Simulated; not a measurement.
Input (SVWN5/def2-TZVPD):

Input:
```yaml
crystal:
  periodic: [false, false, false]
  atoms:
    - {symbol: Hf, position_ang: [-0.06483973, -0.17617913, -0.11732038]}
    - {symbol: O, position_ang: [1.30017240, 0.97736726, -0.30652361]}
    - {symbol: O, position_ang: [-0.71661485, 0.60824491, 1.36240707]}
basis:
  gaussian:
    orbitals: def2-TZVPD
hamiltonian:
  xc: {name: SVWN5}
total_charge: 1
magnetization: {spin_polarized: true, initial_magnetization: 1}
output: {forces: true}
```

Output:

```
WARN dft: RAYON_NUM_THREADS=1 ignored (pool sized by the plan → 1); use --threads N
Functional definition: SVWN5
integrals: 0.04 GiB planned
735 factors; their error is unknown
mean field: 0.40 GiB planned
mean field evaluation 1: about -5326.9457 eV, gradient 9.9e1 eV
mean field evaluation 2: about -4827.0346 eV, gradient 2.7e2 eV
mean field evaluation 4: about -5358.3710 eV, gradient 3.1e1 eV
mean field evaluation 8: about -5362.3627 eV, gradient 1.1e0 eV
mean field evaluation 16: about -5362.3605 eV, gradient 5.3e-5 eV
mean field evaluation 32: about -5360.5791 eV, gradient 7.6e0 eV
mean field evaluation 64: about -5360.5759 eV, gradient 7.8e0 eV
mean field -5362.36050719 eV, -197.0631139009 hartree, gradient 5.3e-5 eV, S^2 0.761180; 10 other end points of the search recorded, 0 dependent functions left out
the calculation of the forces begins
reference -5362.36055245 eV, -197.0631155640 hartree; 14, 13 occupied and 109, 110 virtual orbitals, 735 factors
Total energy: -5362.36055245 eV, -197.0631155640 hartree
Atom 0 at    -0.064840    -0.176179    -0.117320 Å, force     0.140169     0.380859     0.253620 eV/Å
Atom 1 at     1.300172     0.977367    -0.306524 Å, force    -0.348026    -0.241300     0.103193 eV/Å
Atom 2 at    -0.716615     0.608245     1.362407 Å, force     0.207858    -0.139559    -0.356812 eV/Å
Dipole moment:    -0.365051    -0.991899    -0.660521 e Å
```
